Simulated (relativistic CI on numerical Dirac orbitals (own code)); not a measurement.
Calculated at this level of theory: Dirac-Coulomb-Breit CI, separate exchange-only KLI orbitals for each configuration, a model potential for QED, unscaled Slater integrals (own radial code, finite nucleus).

The strongest absorption lines from the ground level of an ion, among the configurations computed and to levels below about 345 eV (vacuum wavelength in Å, gf): 44.976 (11), 45.404 (1.8), 45.602 (1.7), 45.759 (1.6), 46.022 (3.8), 49.216 (1.3), 55.848 (1.4), 56.863 (1.4).

Question: Which ion is it?
A. Cn XLII
B. Cn XL
C. Hs XXXVIII
D. Cn XLIV

Answer: A. Cn XLII has 71 electrons and the ground level 5s2 5p6 5d3 2D_3/2; the strongest line goes to 5s2 5p6 5d2 5f 2F°_5/2. The pattern of lines fixes the number of electrons, and along that sequence the line energies rise steadily with the charge (about as its square where n changes within one kind of shell, about linearly where n is kept but much faster in heavy ions where fine structure, which grows about as Z⁴, sets the gap, and irregularly where shells cross), which fixes Z. Configurations outside the model, such as inner-shell arrays, can give stronger lines. At this charge energies of transitions that change n are usually good to better than 1 %, and those within a shell (Δn = 0) to a few per cent.

LS names give the leading component of a level, which can be under half, so a name can repeat, a term be missing and a line seem to break the LS rules.

The run behind this took 3.5 s (wall time) on one thread of Arm Neoverse V1. The host was shared with other jobs.
